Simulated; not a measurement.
Results of a calculation; reference values are marked as such.
All-electron atom: Sg2+ in [Rn] 5f14 6d3 7s1 (the NIST ground configuration). Code: a radial shooting solver on a logarithmic mesh with Libxc functionals. Model: Dirac Kohn-Sham, LB94 model potential, spin-unpolarised, spherical densities, finite nucleus; open shells fill j = l - 1/2 first; Fermi nuclear charge, rms radius 5.97 fm (estimated from 0.836 A^(1/3) + 0.57 fm).

Radial electron density D(r) = 4 pi r^2 rho(r):

r (bohr)   D(r) (e/bohr)
0.0007543          37.99
0.0008781          45.16
0.00103            53.86
0.0012             63.27
0.001408           74.43
0.001639           86.18
0.001908           98.92
0.002239           113.2
0.002606           127.1
0.003034           141.0
0.003561           154.7
0.004145           166.1
0.004826           175.1
0.005663           181.0
0.006593           182.6
0.007737           180.0
0.009007           174.1
0.01049            166.4
0.0123             158.9
0.01432            155.4
0.01668            157.8
0.01957            167.9
0.02278            183.1
0.02652            199.3
0.03112            210.9
0.03623            211.2
0.04252            199.9
0.0495             184.4
0.05763            174.9
0.06762            180.3
0.07873            197.5
0.09165            212.1
0.1076             207.6
0.1252             182.3
0.1469             152.9
0.1711             143.8
0.1991             154.4
0.2337             163.3
0.272              147.7
0.3167             112.1
0.3717             77.65
0.4327             63.66
0.5037             62.76
0.5911             61.15
0.6881             52.95
0.8075             40.89
0.9401             30.55
1.094              22.43
1.284              15.64
1.495              10.48
1.741              6.632
2.043              3.924
2.378              2.320
2.768              1.308
3.249             0.6398
3.782             0.2724
4.438            0.08603
5.167            0.02133
6.015           0.003737
7.058          0.0003862

D(r) has 5 maxima, at r = 0.00649, 0.0337, 0.0969, 0.232, 0.524 bohr, and minima at 0.0147, 0.0595, 0.168, 0.469 bohr, inside which lie 2.19, 10.70, 30.46, 64.01 electrons.

Time and hardware: the calculation behind this took 0.28 s on one thread (processor not recorded).
